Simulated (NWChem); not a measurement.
System: Al$_{2}$N$_{2}$H$_{4}$F$_{4}$; SMILES of its parts [NH2][Al]([F])[F].[NH2][Al]([F])[F]

Input file for NWChem:

```
start job
memory heap 200 mb stack 900 mb global 1100 mb
geometry units angstroms noautoz
  Al     0.000000     1.385047     0.000000
  Al     0.000000    -1.385047     0.000000
  N      0.000000     0.000000     1.353839
  H     -0.819951     0.000000     1.963737
  H      0.819951     0.000000     1.963737
  F      1.448292     2.207197     0.000000
  F     -1.448292     2.207197     0.000000
  N      0.000000     0.000000    -1.353839
  H     -0.819951     0.000000    -1.963737
  H      0.819951     0.000000    -1.963737
  F      1.448292    -2.207197     0.000000
  F     -1.448292    -2.207197     0.000000
end
basis spherical
  Al library def2-svp
  N library def2-svp
  H library def2-svp
  F library def2-svp
end
dft
  xc b3lyp
  iterations 150
  mulliken
end
task dft energy
```

NWChem printed, in part:

```
             Northwest Computational Chemistry Package (NWChem) 7.3.0
             --------------------------------------------------------

 D2H symmetry detected

                             Geometry "geometry" -> ""
                             -------------------------

 Output coordinates in angstroms (scale by  1.889725989 to convert to a.u.)

  No.       Tag          Charge          X              Y              Z
 ---- ---------------- ---------- -------------- -------------- --------------
    1 Al                  13.0000     0.00000000     1.38504700     0.00000000
    2 Al                  13.0000     0.00000000    -1.38504700     0.00000000
    3 N                    7.0000     0.00000000     0.00000000     1.35383900
    4 H                    1.0000    -0.81995100     0.00000000     1.96373700
    5 H                    1.0000     0.81995100     0.00000000     1.96373700
    6 F                    9.0000     1.44829200     2.20719700     0.00000000
    7 F                    9.0000    -1.44829200     2.20719700     0.00000000
    8 N                    7.0000     0.00000000     0.00000000    -1.35383900
    9 H                    1.0000    -0.81995100     0.00000000    -1.96373700
   10 H                    1.0000     0.81995100     0.00000000    -1.96373700
   11 F                    9.0000     1.44829200    -2.20719700     0.00000000
   12 F                    9.0000    -1.44829200    -2.20719700     0.00000000

 Effective nuclear repulsion energy (a.u.)     573.6266393051

      Symmetry information
      --------------------

 Group name             D2h
 Group number             26
 Group order               8
 No. of unique centers     4

                                 NWChem DFT Module
                                 -----------------

 Summary of "ao basis" -> "ao basis" (spherical)
 ------------------------------------------------------------------------------
       Tag                 Description            Shells   Functions and Types
 ---------------- ------------------------------  ------  ---------------------
 Al                         def2-svp                 8       18   4s3p1d
 N                          def2-svp                 6       14   3s2p1d
 H                          def2-svp                 3        5   2s1p
 F                          def2-svp                 6       14   3s2p1d

      Symmetry analysis of basis
      --------------------------

        ag         30
        au          7
        b1g        16
        b1u        19
        b2g        12
        b2u        23
        b3g        12
        b3u        21

            General Information
            -------------------
          SCF calculation type: DFT
          Wavefunction type:  closed shell.
          No. of atoms     :    12
          No. of electrons :    80
           Alpha electrons :    40
            Beta electrons :    40
          Charge           :     0
          Spin multiplicity:     1
          Use of symmetry is: on ; symmetry adaption is: on
          Maximum number of iterations: 150
          AO basis - number of functions:   140
                     number of shells:    64
          Convergence on energy requested:  1.00D-06
          Convergence on density requested:  1.00D-05
          Convergence on gradient requested:  5.00D-04

              XC Information
              --------------
                         B3LYP Method XC Potential
                     Hartree-Fock (Exact) Exchange  0.200
                        Slater Exchange Functional  0.800 local
                    Becke 1988 Exchange Functional  0.720 non-local
              Lee-Yang-Parr Correlation Functional  0.810
                  VWN I RPA Correlation Functional  0.190 local

             Grid Information
             ----------------
          Grid used for XC integration:  medium
          Radial quadrature: Mura-Knowles
          Angular quadrature: Lebedev.
          Tag              B.-S. Rad. Rad. Pts. Rad. Cut. Ang. Pts.
          ---              ---------- --------- --------- ---------
          Al                  1.25       88          11.0       590
          N                   0.65       49          10.0       434
          H                   0.35       45          11.0       434
          F                   0.50       49          11.0       434
          Grid pruning is: on
          Number of quadrature shells:   231
          Spatial weights used:  Erf1

      Superposition of Atomic Density Guess
      -------------------------------------

 Sum of atomic energies:        -991.23835911

      Non-variational initial energy
      ------------------------------

 Total energy =    -993.124744
 1-e energy   =   -2521.490480
 2-e energy   =     954.739096
 HOMO         =      -0.438805
 LUMO         =      -0.037180

      Symmetry analysis of molecular orbitals - initial
      -------------------------------------------------

  Numbering of irreducible representations:

     1 ag          2 au          3 b1g         4 b1u         5 b2g
     6 b2u         7 b3g         8 b3u

  Orbital symmetries:

     1 ag          2 b2u         3 ag          4 b2u         5 b1g
     6 b3u         7 ag          8 b1u         9 ag         10 b2u
    11 b3u        12 b1g        13 ag         14 b2u        15 b1u
    16 b3g        17 ag         18 b2u        19 b3u        20 b1g
    21 ag         22 b1u        23 ag         24 b2u        25 b3u
    26 b1g        27 ag         28 b3g        29 b2u        30 b2g
    31 b3u        32 b1u        33 au         34 b1g        35 ag
    36 b3u        37 b2g        38 b1u        39 b2u        40 b3g
    41 ag         42 b2u        43 b1u        44 ag         45 b3u
    46 b3u        47 b3g        48 b2g        49 b1u        50 b1g

     ---------------------------------------------
      Total Density - Mulliken Population Analysis
     ---------------------------------------------

    Atom       Charge   Shell Charges
 -----------   ------   -------------------------------------------------------
    1 Al  13    11.48   2.00  1.99  0.53  0.04  5.93  0.51  0.20  0.27
    2 Al  13    11.48   2.00  1.99  0.53  0.04  5.93  0.51  0.20  0.27
    3 N    7     7.74   1.99  1.01  0.47  2.51  1.76  0.00
    4 H    1     0.72   0.57  0.11  0.04
    5 H    1     0.72   0.57  0.11  0.04
    6 F    9     9.67   1.99  1.15  0.79  3.56  2.17  0.00
    7 F    9     9.67   1.99  1.15  0.79  3.56  2.17  0.00
    8 N    7     7.74   1.99  1.01  0.47  2.51  1.76  0.00
    9 H    1     0.72   0.57  0.11  0.04
   10 H    1     0.72   0.57  0.11  0.04
   11 F    9     9.67   1.99  1.15  0.79  3.56  2.17  0.00
   12 F    9     9.67   1.99  1.15  0.79  3.56  2.17  0.00

   convergence    iter        energy       DeltaE   RMS-Dens  Diis-err
 ---------------- ----- ----------------- --------- --------- ---------
 d= 0,ls=0.0,diis     1   -995.9318936512 -1.57D+03  1.73D-02  1.75D+00
 d= 0,ls=0.0,diis     2   -995.7744217603  1.57D-01  8.88D-03  4.27D+00
 d= 0,ls=0.0,diis     3   -996.1204125195 -3.46D-01  8.63D-04  2.19D-02
 d= 0,ls=0.0,diis     4   -996.1212376606 -8.25D-04  4.57D-04  1.08D-02
 d= 0,ls=0.0,diis     5   -996.1223555094 -1.12D-03  6.73D-05  3.02D-04
  Resetting Diis
 d= 0,ls=0.0,diis     6   -996.1223875187 -3.20D-05  9.16D-06  1.79D-06
 d= 0,ls=0.0,diis     7   -996.1223877266 -2.08D-07  2.93D-06  9.19D-08

         Total DFT energy =     -996.122387726600
      One electron energy =    -2528.607842255255
           Coulomb energy =     1053.799360988609
    Exchange-Corr. energy =      -94.940545765066
 Nuclear repulsion energy =      573.626639305113

 Numeric. integr. density =       80.000031919323

                  Occupations of the irreducible representations
                  ----------------------------------------------

                     irrep           alpha         beta
                     --------     --------     --------
                     ag               10.0         10.0
                     au                1.0          1.0
                     b1g               5.0          5.0
                     b1u               5.0          5.0
                     b2g               2.0          2.0
                     b2u               8.0          8.0
                     b3g               3.0          3.0
                     b3u               6.0          6.0

                       DFT Final Molecular Orbital Analysis
                       ------------------------------------

 Vector   38  Occ=2.000000D+00  E=-3.834565D-01  Symmetry=b1g
              MO Center=  8.6D-15,  5.1D-12,  6.5D-16, r^2= 7.3D+00
   Bfn.  Coefficient  Atom+Function         Bfn.  Coefficient  Atom+Function
  ----- ------------  ---------------      ----- ------------  ---------------
    65      0.258236   6 F  py               79     -0.258236   7 F  py
   117      0.258236  11 F  py              131     -0.258236  12 F  py
    64     -0.205480   6 F  px               78     -0.205480   7 F  px
   116      0.205480  11 F  px              130      0.205480  12 F  px
    68     -0.189903   6 F  py               82      0.189903   7 F  py

 Vector   39  Occ=2.000000D+00  E=-3.695903D-01  Symmetry=b2u
              MO Center=  7.0D-15,  4.4D-14, -7.6D-14, r^2= 4.6D+00
   Bfn.  Coefficient  Atom+Function         Bfn.  Coefficient  Atom+Function
  ----- ------------  ---------------      ----- ------------  ---------------
    41      0.312725   3 N  py               93      0.312725   8 N  py
    44     -0.233662   3 N  py               96     -0.233662   8 N  py
    65      0.202658   6 F  py               79      0.202658   7 F  py
   117      0.202658  11 F  py              131      0.202658  12 F  py
    68     -0.129213   6 F  py               82     -0.129213   7 F  py

 Vector   40  Occ=2.000000D+00  E=-3.524114D-01  Symmetry=b3g
              MO Center=  2.6D-14,  1.9D-14,  7.9D-14, r^2= 4.2D+00
   Bfn.  Coefficient  Atom+Function         Bfn.  Coefficient  Atom+Function
  ----- ------------  ---------------      ----- ------------  ---------------
    41      0.338415   3 N  py               93     -0.338415   8 N  py
    44     -0.267381   3 N  py               96      0.267381   8 N  py
    66     -0.200079   6 F  pz               80     -0.200079   7 F  pz
   118      0.200079  11 F  pz              132      0.200079  12 F  pz
    69      0.141564   6 F  pz               83      0.141564   7 F  pz

 Vector   41  Occ=0.000000D+00  E=-2.033599D-02  Symmetry=ag
              MO Center= -1.1D-15,  5.1D-16,  1.1D-16, r^2= 7.8D+00
   Bfn.  Coefficient  Atom+Function         Bfn.  Coefficient  Atom+Function
  ----- ------------  ---------------      ----- ------------  ---------------
     4      0.666461   1 Al s                22      0.666461   2 Al s
    39     -0.643756   3 N  s                91     -0.643756   8 N  s
    52      0.295468   4 H  s                57      0.295468   5 H  s
   104      0.295468   9 H  s               109      0.295468  10 H  s
    38     -0.197007   3 N  s                90     -0.197007   8 N  s

 Vector   42  Occ=0.000000D+00  E= 2.638486D-02  Symmetry=b1u
              MO Center= -5.9D-15, -1.1D-15, -7.3D-15, r^2= 7.9D+00
   Bfn.  Coefficient  Atom+Function         Bfn.  Coefficient  Atom+Function
  ----- ------------  ---------------      ----- ------------  ---------------
    39      0.832558   3 N  s                91     -0.832558   8 N  s
    52     -0.454044   4 H  s                57     -0.454044   5 H  s
   104      0.454044   9 H  s               109      0.454044  10 H  s
    13     -0.388281   1 Al pz               31     -0.388281   2 Al pz
    45      0.185016   3 N  pz               97      0.185016   8 N  pz

 Vector   43  Occ=0.000000D+00  E= 4.437248D-02  Symmetry=b2u
              MO Center=  2.1D-17, -4.3D-16, -1.2D-16, r^2= 9.8D+00
   Bfn.  Coefficient  Atom+Function         Bfn.  Coefficient  Atom+Function
  ----- ------------  ---------------      ----- ------------  ---------------
     4      1.324280   1 Al s                22     -1.324280   2 Al s
    63     -0.240855   6 F  s                77     -0.240855   7 F  s
   115      0.240855  11 F  s               129      0.240855  12 F  s
     3     -0.208284   1 Al s                21      0.208284   2 Al s
    44     -0.184544   3 N  py               96     -0.184544   8 N  py

     ---------------------------------------------
      Total Density - Mulliken Population Analysis
     ---------------------------------------------

    Atom       Charge   Shell Charges
 -----------   ------   -------------------------------------------------------
    1 Al  13    12.06   2.00  1.98  0.60 -0.03  5.92  0.79  0.37  0.43
    2 Al  13    12.06   2.00  1.98  0.60 -0.03  5.92  0.79  0.37  0.43
    3 N    7     7.48   1.99  0.99  0.47  2.48  1.56  0.01
    4 H    1     0.83   0.69  0.09  0.04
    5 H    1     0.83   0.69  0.09  0.04
    6 F    9     9.40   1.99  1.12  0.81  3.35  2.13  0.00
    7 F    9     9.40   1.99  1.12  0.81  3.35  2.13  0.00
    8 N    7     7.48   1.99  0.99  0.47  2.48  1.56  0.01
    9 H    1     0.83   0.69  0.09  0.04
   10 H    1     0.83   0.69  0.09  0.04
   11 F    9     9.40   1.99  1.12  0.81  3.35  2.13  0.00
   12 F    9     9.40   1.99  1.12  0.81  3.35  2.13  0.00

     -------------------------------------------
      Total Density - Lowdin Population Analysis
     -------------------------------------------

    Atom       Charge   Shell Charges
 -----------   ------   -------------------------------------------------------
    1 Al  13    12.60   2.00  1.92  0.43  0.16  5.81  0.95  0.55  0.78
    2 Al  13    12.60   2.00  1.92  0.43  0.16  5.81  0.95  0.55  0.78
    3 N    7     7.14   1.97  0.72  0.43  2.26  1.75  0.02
    4 H    1     0.90   0.58  0.19  0.13
    5 H    1     0.90   0.58  0.19  0.13
    6 F    9     9.24   1.98  1.01  0.77  3.22  2.26  0.00
    7 F    9     9.24   1.98  1.01  0.77  3.22  2.26  0.00
    8 N    7     7.14   1.97  0.72  0.43  2.26  1.75  0.02
    9 H    1     0.90   0.58  0.19  0.13
   10 H    1     0.90   0.58  0.19  0.13
   11 F    9     9.24   1.98  1.01  0.77  3.22  2.26  0.00
   12 F    9     9.24   1.98  1.01  0.77  3.22  2.26  0.00

     Multipole analysis of the density
     ---------------------------------

     L   x y z        total         alpha         beta         nuclear
     -   - - -        -----         -----         ----         -------
     0   0 0 0     -0.000000    -40.000000    -40.000000     80.000000

     1   1 0 0      0.000000      0.000000      0.000000      0.000000
     1   0 1 0      0.000000      0.000000      0.000000      0.000000
     1   0 0 1      0.000000      0.000000      0.000000     -0.000000

     2   2 0 0    -47.708878   -163.484961   -163.484961    279.261044
     2   1 1 0      0.000000      0.000000      0.000000      0.000000
     2   1 0 1      0.000000      0.000000      0.000000      0.000000
     2   0 2 0    -54.104223   -429.259486   -429.259486    804.414749
     2   0 1 1     -0.000000     -0.000000     -0.000000      0.000000
     2   0 0 2    -30.193509    -88.456008    -88.456008    146.718508
```

Level: B3LYP/def2-SVP. The geometry was optimised at PBE0/def2-SVP.
